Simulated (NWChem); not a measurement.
Molecule: AlAsH4F2; SMILES of its parts [AsH3].[AlH]([F])[F]

```xyz
8

Al     0.0272    -1.3536     0.4265
H      0.0083    -1.6142     1.9821
F      1.4458    -1.5729    -0.4215
F     -1.3842    -1.5132    -0.4468
As     0.0827     1.3510     0.2474
H     -1.0448     2.2151     0.7794
H      0.1090     1.9316    -1.1529
H      1.2300     2.1719     0.8047
```
Atoms are numbered in this order, from 1.

All runs: NWChem. Pople sets run with spherical d functions. STO-3G and 3-21G are far too small for this property and stand as cheap habits. The geometry was optimised at B3LYP/6-31G* (spherical d). B3LYP is NWChem's, with the RPA form of VWN correlation. Field at 589 nm.

Question: Order these by “anisotropy (bohr³)”, lowest first: B3LYP/def2-SVP; B3LYP/def2-SVPD; B3LYP/6-31G*; B3LYP/STO-3G.

Answer: B3LYP/STO-3G (1.9), B3LYP/def2-SVP (14.3), B3LYP/6-31G* (17.5), B3LYP/def2-SVPD (19.4)
